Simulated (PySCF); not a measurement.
Results of a calculation; reference values are marked as such.
**CH6ClGeSi**

The system: CH6ClGeSi, a small molecule (built as: Si site whose three back bonds go to CH3, GeH3, Cl); neutral, doublet. The structure, one conformer, was relaxed in the gas phase by PBE0-D3(BJ)/def2-SVP. No frequency run checks that it is a minimum.

SMILES: C[Si](Cl)[GeH3]

```
atom   x (Å)   y (Å)   z (Å)
 Si1  -0.916  -0.078   0.368
  C2  -0.964  -1.284  -1.074
 Ge3   1.128   1.143   0.538
 Cl4  -1.131  -1.180   2.134
  H5  -1.916  -1.835  -1.083
  H6  -0.142  -2.014  -0.991
  H7  -0.862  -0.743  -2.028
  H8   1.088   2.048   1.780
  H9   1.313   2.020  -0.715
 H10   2.335   0.188   0.654
```

EPR values by unrestricted B3LYP, IGLO-III on C Cl Si, def2-TZVP-core on Ge, pcH-1 on H (-core: s and p functions uncontracted, three tight s functions added).

(1) Predict g and the largest hyperfine couplings. Where does the spin sit?

(2) How do the isotropic couplings move with BHandHLYP?

## Answers

(1) g = 2.0019, 2.0062, 2.0096. The spin sits on Si1 (80 %, bonded to 1 C + 1 Cl + 1 Ge) by Mulliken populations.
| atom | isotope | isotropic (MHz) | dipolar, principal values (MHz) |
| --- | --- | --- | --- |
| Si1 | 29Si | -560.1 | -150.5, 74.7, 75.8 |
| H10 | 1H | 72.5 | -1.9, -0.4, 2.3 |
| H6 | 1H | 57.1 | -4.0, 0.4, 3.6 |
| Cl4 | 35Cl | 13.4 | -17.4, -15.9, 33.4 |
| Ge3 | 73Ge | -38.7 | -8.0, 3.4, 4.6 |
| C2 | 13C | 28.4 | -4.8, -4.2, 9.0 |

(2) Si1 -560.1 to -595.7 MHz, H10 72.5 to 70.5 MHz, H6 57.1 to 56.4 MHz, Cl4 13.4 to 16.6 MHz.

Hyperfine couplings lack scalar relativity, which matters from Cu on.

The 2 runs behind this took 4.2 min in all, one thread each of Arm Neoverse V1 on a shared host, launched as `OMP_NUM_THREADS=1 python cluster_run.py task.json out`.
